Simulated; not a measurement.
Species: Fr LXXVI. Configuration: [Ne] 3s2 (the NIST ground configuration).

All-electron calculation, scalar-relativistic Kohn-Sham, BLYP, spin-polarised, spherical densities, point nucleus. Program: a radial shooting solver on a logarithmic mesh with Libxc functionals.

Energy parts (eV):
total: -454200.61
kinetic: 548561.52
electron-nucleus: -1029401.19
Hartree: 31551.89
exchange-correlation: -4912.83

Orbitals (lengths in bohr, moments of r in powers of bohr):
orbital  occ.  eigenvalue (eV)  <1/r>
1s          2        -108619.5  111.7
2s          2        -25381.49  26.61
2p          6        -22545.26  22.80
3s          2        -10396.72  10.71
3p          0        -9573.395  9.623
3d          0        -8999.236  8.989
4s          0        -5601.441  5.614

The highest occupied level is 3s at -10396.7 eV. The density falls to 0.001 e/bohr^3 at r = 0.44 bohr.

Timing: the calculation behind this took 0.13 s (wall time) on one thread (processor not recorded).
